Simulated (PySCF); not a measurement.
# Radial density of Ac⁸⁴⁺ (actinium, charge +84)

UHF, [He] 2s2 2p1, 2P determinant. Calculation: PySCF 2.14, in an even-tempered Gaussian basis (15 s from 70 bohr⁻², ratio 2.5; 11 p from 91 bohr⁻², ratio 2.5; 5 d from 330 bohr⁻², ratio 2.7; 4 f from 500 bohr⁻², ratio 2.7); the spin-free X2C one-electron Hamiltonian (Gaussian nucleus).

```tsv
r (bohr)	4πr²ρ (e/bohr)	4πr²(ρα − ρβ)
0.0161	75.85	5.8290
0.0270	45.10	13.7967
0.0455	55.16	17.4909
0.0765	27.17	7.4969
0.129	1.770	0.5089
0.216	0.005711	0.0024
```

Densities and radii are taken from the X2C orbitals without a picture-change correction, which distorts them close to the nucleus.

Spin-orbit coupling, absent here, splits the open shell strongly.
